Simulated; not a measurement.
# Worked example: the barrier

An elementary step of CH6ClNSi, closed shell (CH₆ClNSi ([CH3][SiH]([NH2])[Cl]) → CH₃ClSi ([CH2][SiH][Cl]) + NH₃ (still joined by a long Si–N bond); bonds formed: N2–H4; bonds broken: C3–H4; bonds weakened to dative contacts: Si1–N2). “Start” is the structure reached by relaxing down from the saddle towards the reactants; PBE0-D4/def2-TZVP structures. The saddle:

```
10
angstrom
Si -0.5484 0.0940 0.6092
N 1.2239 0.4428 0.1036
C -0.7866 -0.8617 -0.8594
H 0.8050 -0.3607 -0.6848
H -0.4423 -0.6052 1.9102
Cl -1.2977 1.9911 0.9890
H 1.9637 0.0843 0.6965
H 1.4641 1.3707 -0.2304
H -1.1021 -0.3274 -1.7573
H -1.2795 -1.8280 -0.7765
```

Computed with an electronic-structure code (basis: def2-TZVPP and def2-QZVPP); correlated methods freeze the cores.

Energies in eV:

| quantity | saddle | start |
| --- | --- | --- |
| Hartree–Fock, triple zeta (X = 3) | -22974.08053 | -22977.68004 |
| Hartree–Fock, quadruple zeta (X = 4) | -22974.80209 | -22978.41185 |
| MP2 correlation, X = 3 | -19.85803 | -19.23056 |
| MP2 correlation, X = 4 | -21.40149 | -20.76824 |
| CCSD(T) correlation, X = 3 | -21.91904 | -21.33150 |

Task: Work out the barrier at the basis limit: extrapolate Hartree–Fock as E(X) = E∞ + A exp(−7.88 √X) and the MP2 correlation as E(X) = E∞ + B X^−2.97 (the exponents that Neese and Valeev fitted for def2-TZVPP and QZVPP), then add CCSD(T) − MP2 in triple zeta.

Result: Each step is linear, so take the differences first (saddle − start): Hartree–Fock 3.59951 (X = 3) and 3.60976 (X = 4); MP2 correlation -0.62747 and -0.63325; CCSD(T) correlation -0.58754.
Two points give E∞ = E(4) + w [E(4) − E(3)], with w = 1/(exp(7.88 (2 − √3)) − 1) = 0.1377 for Hartree–Fock and w = 1/((4/3)^2.97 − 1) = 0.7407 for the correlation.
Hartree–Fock: 3.60976 + 0.1377 × 0.01025 = 3.6112 eV.
MP2 correlation: -0.63325 + 0.7407 × (-0.00578) = -0.6375 eV.
CCSD(T) − MP2: -0.58754 − (-0.62747) = 0.0399 eV.
Sum: 3.6112 + (-0.6375) + 0.0399 = 3.0136 eV, or 69.50 kcal/mol. Plain CCSD(T) in triple zeta gives 3.0120 eV, so the larger basis shifts the result by 0.0016 eV.

The T1 diagnostic stays at or below 0.012.

Labels in which every atom is bracketed show which atoms are joined, not bond orders.

For scale, one of the runs: CCSD(T)/def2-TZVPP, 230 basis functions, launched by `dft run in.yaml --threads 4 --pin off --events-out ev --progress --plain --max-ram 9574MiB`. Time: 53 s of wall clock on 4 CPU threads of an Arm Neoverse V2; the host was shared. Peak host memory: 3.8 GiB.
